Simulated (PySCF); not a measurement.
## Löwdin shares of the frontier orbitals

Compound: (Me2Al-mu-OEt)2, C8H22Al2O2.
Geometry (PBE0-D3(BJ)/def2-SVP, Å), atoms numbered from 1 in this order:
```
atom  x, y, z in Å
Al1   -0.635    1.276   -0.292
C2    -0.530    2.009   -2.108
C3    -1.583    2.211    1.146
O4     0.998    0.591    0.305
C5     2.189    1.258    0.673
C6     3.138    1.391   -0.498
Al7    0.608   -1.235    0.284
C8     0.517   -1.945    2.111
C9     1.539   -2.200   -1.147
O10   -1.023   -0.553   -0.321
C11   -2.213   -1.220   -0.693
C12   -3.083   -1.521    0.508
H13   -0.058    3.007   -2.122
H14    0.053    1.359   -2.781
H15   -1.528    2.136   -2.560
H16   -1.180    3.222    1.328
H17   -1.530    1.661    2.100
H18   -2.652    2.347    0.904
H19    1.926    2.252    1.075
H20    2.663    0.703    1.501
H21    2.670    1.957   -1.317
H22    3.420    0.401   -0.888
H23    4.057    1.916   -0.195
H24    0.146   -2.984    2.138
H25   -0.144   -1.341    2.755
H26    1.510   -1.960    2.592
H27    1.074   -3.179   -1.354
H28    1.541   -1.633   -2.093
H29    2.591   -2.410   -0.887
H30   -1.945   -2.149   -1.225
H31   -2.756   -0.591   -1.418
H32   -4.001   -2.043    0.198
H33   -2.549   -2.159    1.228
H34   -3.369   -0.593    1.024
```

Computed with TDDFT B3LYP/def2-SVPD, vertical, gas phase, core orbitals frozen in the response in PySCF 2.14.0, density-fitted response routines.

Kohn–Sham orbitals with the atoms that hold most of them (Löwdin shares over 4%, at most four atoms; ? is withheld):

```
orbital  ε (eV)                            atoms
 HOMO-3   -8.33   O10 32%, O4 31%, C11 7%, C5 6%
 HOMO-2   -7.97  O10 10%, O4 10%, C9 10%, C8 10%
 HOMO-1   -7.10   C8 14%, C3 14%, C9 14%, C2 14%
   HOMO   -6.78                                ?
   LUMO   -0.32                                ?
 LUMO+1    0.15                 Al7 19%, Al1 18%
 LUMO+2    0.24    C11 9%, C5 9%, Al1 7%, C12 6%
```

(1) Give the leading atoms of the HOMO.

(2) Give the leading atoms of the LUMO.

(3) How does S1 compare with the orbital gap of 6.47 eV?

(4) One configuration dominates each of S1, S2, S4, S6 and S8. Which, and how do the shares of the two leading atoms of either orbital change from the occupied to the empty one?

## Answers

(1) C3 (bonded to Al and 3 H) 13%; C8 (bonded to Al and 3 H) 13%; C9 (bonded to Al and 3 H) 13%; C2 (bonded to Al and 3 H) 13%.

(2) Al1 (bonded to 2 C and 2 O) 19%; Al7 (bonded to 2 C and 2 O) 18%.

(3) S1 is at 5.79 eV (f = 0.091), 0.68 eV below the gap, made of HOMO→LUMO (97%). 

(4) 
- S1 (5.79 eV, f 0.091), HOMO→LUMO (97%): C3 13% → at most 4%, C8 13% → at most 4%, Al1 at most 14% → 19%, Al7 at most 14% → 18%
- S2 (6.04 eV, f 0.0000), HOMO-1→LUMO (73%): C8 14% → at most 4%, C3 14% → at most 4%, Al1 at most 15% → 19%, Al7 at most 15% → 18%
- S4 (6.37 eV, f 0.0001), HOMO→LUMO+1 (73%): C3 13% → at most 4%, C8 13% → at most 4%, Al7 at most 14% → 19%, Al1 at most 14% → 18%
- S6 (6.62 eV, f 0.048), HOMO-1→LUMO+1 (96%): C8 14% → at most 4%, C3 14% → at most 4%, Al7 at most 15% → 19%, Al1 at most 15% → 18%
- S8 (6.89 eV, f 0.050), HOMO-2→LUMO (73%): O10 10% → at most 4%, O4 10% → at most 4%, Al1 at most 11% → 19%, Al7 at most 11% → 18%

Hardware: Intel Xeon 6975P-C, 2 threads, no GPU (shared host). Cost: 2.2 min wall, 4.8 min CPU (grids of density and orbitals included), 2.8 GiB resident at most.

One conformer stands for the species.
